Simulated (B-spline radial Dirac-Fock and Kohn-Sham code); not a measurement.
**Binding energies of Th³¹⁺ at several levels of theory**

System: thorium as Th³¹⁺, 1s2 2s2 2p6 3s2 3p6 3d10 4s2 4p6 4d10 4f13.

The density-functional columns are spherical, spin-unpolarised Dirac-Kohn-Sham results without Breit or QED terms: −ε is minus the orbital energy of the initial state and ΔSCF the difference of two total energies. The reference in the last column comes from multi-electron Dirac-Fock with separately optimised hole states, Breit and Lamb-shift corrections added in first order. All numbers are from a radial B-spline solver, in eV; a selection of levels is shown. The Kohn-Sham columns are given as differences from the reference. For the 1s level of heavy atoms much of the gap between ΔSCF and the reference is the Breit and QED part, -680.7 eV here; for other levels the error of the functional can be larger.

| level | LDA −ε − DF | LDA ΔSCF − DF | Dirac-Fock |
| --- | --- | --- | --- |
| K | -84.2 | +676.4 | 110616.9 |
| L1 | -197.8 | -38.7 | 21431.2 |
| L2 | -128.3 | +75.0 | 20650.3 |
| L3 | -164.8 | -1.4 | 17254.1 |
| M1 | -124.1 | -65.6 | 6116.6 |
| M2 | -100.7 | -38.3 | 5765.3 |
| M3 | -101.8 | -46.2 | 4977.3 |
| M4 | -78.4 | -13.8 | 4422.4 |
| M5 | -81.2 | -18.9 | 4262.6 |
| N1 | -70.9 | -39.0 | 2217.4 |
| N2 | -61.1 | -29.0 | 2059.5 |
| N3 | -60.3 | -30.4 | 1847.9 |
| N4 | -46.2 | -16.1 | 1594.1 |
| N5 | -46.3 | -16.7 | 1554.1 |
| N6,7 | -30.0 | +0.6 | 1218.1 |

Values without a named source are computed, but for edge energies of neutral atoms, which are taken from tables.
